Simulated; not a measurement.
Species: Ar II. Configuration: [Ne] 3s1.5 3p5 4f0.5 (fractional occupations, a model configuration).

Method: scalar-relativistic Kohn-Sham, PBEsol, spin-polarised, spherical densities, finite nucleus; open shells are filled with parallel spins first; Fermi nuclear charge, rms radius 3.4274 fm; computed with a radial shooting solver on a logarithmic mesh with Libxc functionals.

Energy parts (hartree):
total: -527.22580
kinetic: 529.93445
electron-nucleus: -1247.43261
Hartree: 219.70784
exchange-correlation: -29.43548

Orbitals (lengths in bohr, moments of r in powers of bohr):
[
 {"orbital": "1s up", "occ.": "1", "eigenvalue (hartree)": "-115.2846", "<r^4>": "0.0002532"},
 {"orbital": "1s down", "occ.": "1", "eigenvalue (hartree)": "-115.2705", "<r^4>": "0.0002532"},
 {"orbital": "2s up", "occ.": "1", "eigenvalue (hartree)": "-11.66478", "<r^4>": "0.07455"},
 {"orbital": "2s down", "occ.": "1", "eigenvalue (hartree)": "-11.65095", "<r^4>": "0.07422"},
 {"orbital": "2p up", "occ.": "3", "eigenvalue (hartree)": "-9.21360", "<r^4>": "0.06590"},
 {"orbital": "2p down", "occ.": "3", "eigenvalue (hartree)": "-9.19661", "<r^4>": "0.06553"},
 {"orbital": "3s up", "occ.": "1", "eigenvalue (hartree)": "-1.58309", "<r^4>": "6.990"},
 {"orbital": "3s down", "occ.": "0.5", "eigenvalue (hartree)": "-1.51386", "<r^4>": "7.287"},
 {"orbital": "3p up", "occ.": "3", "eigenvalue (hartree)": "-1.03521", "<r^4>": "11.90"},
 {"orbital": "3p down", "occ.": "2", "eigenvalue (hartree)": "-0.97179", "<r^4>": "12.89"},
 {"orbital": "4s up", "occ.": "0", "eigenvalue (hartree)": "-0.30344", "<r^4>": "511.5"},
 {"orbital": "3d up", "occ.": "0", "eigenvalue (hartree)": "-0.30056", "<r^4>": "96.33"},
 {"orbital": "3d down", "occ.": "0", "eigenvalue (hartree)": "-0.26163", "<r^4>": "144.1"},
 {"orbital": "4p up", "occ.": "0", "eigenvalue (hartree)": "-0.20890", "<r^4>": "1438"},
 {"orbital": "4f up", "occ.": "0.5", "eigenvalue (hartree)": "-0.07654", "<r^4>": "20490"}
]

The highest occupied level is 4f up at -2.083 eV. The configuration is held as typed, so some empty levels lie below it. The spin density at the nucleus is 9.758 e/bohr^3 (1s -0.080, 2s 0.055, 3s 9.782). Spin moment in Bohr magnetons: 2. Summed over all electrons, <r^2> = 78.53 bohr^2, which gives a Langevin (diamagnetic) susceptibility term of -62.2 x 10^-6 cm^3/mol. The electron density at the nucleus is 4334 e/bohr^3 (large components only).

Timing: the run behind this took 0.29 s (wall time) on one thread (processor not recorded).
